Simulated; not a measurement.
Results of a calculation; reference values are marked as such.
Species: At4+. Configuration: [Hg] 6p1 (the NIST ground configuration).

Level of theory: scalar-relativistic Kohn-Sham, PBE, spin-polarised, spherical densities, finite nucleus; open shells are filled with parallel spins first (spin-orbit coupling, left out, can overturn this in heavy ions); Fermi nuclear charge, rms radius 5.5391 fm (a radial shooting solver on a logarithmic mesh with Libxc functionals).

Energy parts (hartree):
| part | energy |
|---|---|
| total | -22856.4941 |
| kinetic | 26093.9012 |
| electron-nucleus | -57130.1616 |
| Hartree | 8589.5007 |
| exchange-correlation | -409.7343 |

Orbitals (lengths in bohr, moments of r in powers of bohr):
| orbital | occ. | eigenvalue (hartree) | <r^2> | <r> | <r^4> |
|---|---|---|---|---|---|
| 1s up | 1 | -3524.263 | 0.0003253 | 0.01529 | 2.954e-07 |
| 1s down | 1 | -3524.262 | 0.0003253 | 0.01529 | 2.954e-07 |
| 2s up | 1 | -640.2616 | 0.004911 | 0.06431 | 0.00004198 |
| 2s down | 1 | -640.2612 | 0.004911 | 0.06431 | 0.00004198 |
| 2p up | 3 | -545.0169 | 0.004236 | 0.05883 | 0.00003569 |
| 2p down | 3 | -545.0162 | 0.004236 | 0.05883 | 0.00003569 |
| 3s up | 1 | -157.4046 | 0.03151 | 0.1659 | 0.001496 |
| 3s down | 1 | -157.4040 | 0.03151 | 0.1659 | 0.001496 |
| 3p up | 3 | -130.3672 | 0.03294 | 0.1685 | 0.001698 |
| 3p down | 3 | -130.3665 | 0.03294 | 0.1685 | 0.001698 |
| 3d up | 5 | -103.9885 | 0.02731 | 0.1528 | 0.001304 |
| 3d down | 5 | -103.9879 | 0.02731 | 0.1528 | 0.001304 |
| 4s up | 1 | -38.26425 | 0.1489 | 0.3633 | 0.03184 |
| 4s down | 1 | -38.26326 | 0.1489 | 0.3633 | 0.03184 |
| 4p up | 3 | -29.40483 | 0.1713 | 0.3884 | 0.04307 |
| 4p down | 3 | -29.40377 | 0.1713 | 0.3884 | 0.04307 |
| 4d up | 5 | -19.52105 | 0.1903 | 0.4063 | 0.05651 |
| 4d down | 5 | -19.51986 | 0.1903 | 0.4063 | 0.05650 |
| 4f up | 7 | -8.70866 | 0.2070 | 0.4176 | 0.08072 |
| 4f down | 7 | -8.70732 | 0.2069 | 0.4176 | 0.08069 |
| 5s up | 1 | -8.39881 | 0.6954 | 0.7884 | 0.6876 |
| 5s down | 1 | -8.39583 | 0.6953 | 0.7884 | 0.6870 |
| 5p up | 3 | -5.84169 | 0.8983 | 0.8938 | 1.177 |
| 5p down | 3 | -5.83844 | 0.8972 | 0.8934 | 1.172 |
| 5d up | 5 | -2.99256 | 1.408 | 1.110 | 3.122 |
| 5d down | 5 | -2.98474 | 1.397 | 1.106 | 3.064 |
| 6s up | 1 | -2.14155 | 3.659 | 1.813 | 18.98 |
| 6s down | 1 | -2.10825 | 3.640 | 1.808 | 18.83 |
| 6p up | 1 | -1.56296 | 5.258 | 2.172 | 39.45 |
| 6p down | 0 | -1.52560 | 5.268 | 2.174 | 39.67 |

The highest occupied level is 6p up at -42.530 eV. Summed over all electrons, <r^2> = 40.05 bohr^2, which gives a Langevin (diamagnetic) susceptibility term of -31.7 x 10^-6 cm^3/mol. The density falls to 0.001 e/bohr^3 at r = 3.48 bohr. Spin moment in Bohr magnetons: 1. The electron density at the nucleus is 3.807e+06 e/bohr^3 (large components only). The spin density at the nucleus is -8.970 e/bohr^3 (1s -0.681, 2s 0.238, 3s 0.239, 4s 0.108, 5s 0.333, 6s -9.208).

Time and hardware: the run behind this needed 0.29 s of wall time on one thread (processor not recorded).
